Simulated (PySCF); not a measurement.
Geometries of 3 isomers of C2H10AlAs, from PBE0-D3(BJ)/def2-SVP geometry optimisation, gas phase (PySCF 2.14.0). One conformer each, no zero-point energy, no frequencies.

Question: Which is lowest in electronic energy at this level?
A.
```xyz
14
angstrom
C     -1.351   -0.027   -1.263
C     -1.444    0.218    0.242
Al     0.137    1.060    1.091
As     1.958   -0.699    0.328
H     -2.287   -0.425   -1.693
H     -1.110    0.896   -1.816
H     -0.561   -0.757   -1.516
H     -1.681   -0.722    0.772
H     -2.305    0.880    0.456
H      0.834    2.312    0.365
H      0.372    0.878    2.669
H      2.368   -0.799   -1.123
H      3.349   -0.639    0.914
H      1.720   -2.175    0.552
```
B.
```xyz
14
angstrom
C     -1.509   -1.385   -0.145
Al    -0.504    0.229   -0.680
C     -0.624    1.871    0.417
As     1.949   -0.514    0.065
H     -1.154   -2.301   -0.647
H     -2.573   -1.271   -0.420
H     -1.484   -1.565    0.943
H     -0.085    0.386   -2.225
H     -1.556    2.413    0.178
H      0.201    2.578    0.229
H     -0.650    1.662    1.499
H      2.597   -1.739   -0.538
H      2.291   -0.818    1.507
H      3.094    0.440   -0.190
```
C.
```xyz
14
angstrom
C     -2.266   -0.133    0.328
C     -1.045    0.211   -0.504
As     0.671   -0.283    0.286
Al     2.766    0.278   -1.126
H     -2.340   -1.216    0.512
H     -3.187    0.179   -0.188
H     -2.247    0.371    1.307
H     -0.972    1.293   -0.702
H     -1.065   -0.283   -1.488
H      0.398   -1.722    0.666
H      0.524    0.313    1.669
H      3.923   -0.229   -0.143
H      2.472    1.853   -1.227
H      2.366   -0.631   -2.387
```

Answer: B. That is `[CH3][AlH-]([CH3])[AsH3+]`, 10.7 kcal/mol below the next.

```json
{"SMILES": "[CH3][AlH-]([CH3])[AsH3+]", "atoms numbered as above": "[H][As+:4]([H])([H])[AlH-:2]([CH3:1])[CH3:3]", "E (Eh)": "-2559.63081", "relative (kcal/mol)": "0.0", "relative (kJ/mol)": "0.0", "dipole (D)": "3.48"}
{"SMILES": "CC[AsH2+][AlH3-]", "atoms numbered as above": "[CH3:1][CH2:2][AsH2+:3][AlH3-:4]", "E (Eh)": "-2559.61373", "relative (kcal/mol)": "10.7", "relative (kJ/mol)": "44.8", "dipole (D)": "5.16"}
{"SMILES": "C[CH2][AlH2-][AsH3+]", "atoms numbered as above": "[CH3:1][CH2:2][AlH2-:3][AsH3+:4]", "E (Eh)": "-2559.61358", "relative (kcal/mol)": "10.8", "relative (kJ/mol)": "45.2", "dipole (D)": "3.62"}
```

Time and hardware: 3 timed runs behind this (PBE0-D3(BJ)/def2-SVP geometry optimisation; inputs of 14 atoms) needed 2.3 to 4.4 min of wall time each, on one thread of Arm Neoverse N1 (where recorded). Some hosts were shared with other jobs.
